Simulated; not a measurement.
Results of a calculation; reference values are marked as such.
All-electron atom: Cf VII in [Rn] 5f6. Code: a radial shooting solver on a logarithmic mesh with Libxc functionals. Model: non-relativistic Kohn-Sham, LB94 model potential, spin-polarised, spherical densities, point nucleus; open shells are filled with parallel spins first (spin-orbit coupling, left out, can overturn this in heavy ions); relativity is left out, which matters for an element this heavy.

Normalised radial functions P(r) = r R(r), r in bohr:

```
   r/bohr * 6s down, o 5f down (the largest magnitude, 1.13, reaches the edge; | marks zero, & curves that meet)
 0.001637                             o*
  0.00189                             o *
   0.0022                             o *
 0.002541                             o *
 0.002935                             o *
 0.003389                             o *
 0.003914                             o  *
 0.004521                             o  *
 0.005263                             o  *
 0.006078                             o  *
 0.007019                             o  *
 0.008106                             o  *
 0.009362                             o  *
  0.01081                             o  *
  0.01249                             o *
  0.01454                             o *
  0.01679                             o*
  0.01939                             &
  0.02239                            *o
  0.02586                           * o
  0.02986                          *  o
  0.03477                         *   o
  0.04015                        *    |o
  0.04637                        *    |o
  0.05355                         *   |o
  0.06185                           * | o
  0.07142                             *  o
  0.08315                             |  *o
  0.09603                             |    *o
   0.1109                             |      *o
   0.1281                             |      *  o
   0.1479                             |    *      o
   0.1708                             |*            o
   0.1989                         *   |              o
   0.2297                     *       |             o
   0.2652                   *         |           o
   0.3063                     *       |       o
   0.3538                          *  |  o
   0.4086                         o   |   *
   0.4718                 o           |          *
   0.5493          o                  |             *
   0.6344     o                       |           *
   0.7326  o                          |    *
   0.8461  o                     *    |
   0.9771    o         *              |
    1.128       *o                    |
    1.314     *      o                |
    1.517      *          o           |
    1.752          *          o       |
    2.024                *       o    |
    2.337                     *    o  |
    2.699                         *  o|
    3.142                           *o|
    3.629                            *o
    4.191                             &
     4.84                             &
```

6s down: eigenvalue -117.31 eV, 5 radial nodes at r = 0.0195, 0.0719, 0.175, 0.374, 0.788 bohr, <r> = 1.43 bohr, 90 % of the charge inside 2.01 bohr. 5f down (empty): eigenvalue -103.47 eV, 1 radial node at r = 0.374 bohr, <r> = 0.947 bohr, 90 % of the charge inside 1.44 bohr.

The run behind this took 0.34 s of wall time on one thread (processor not recorded).
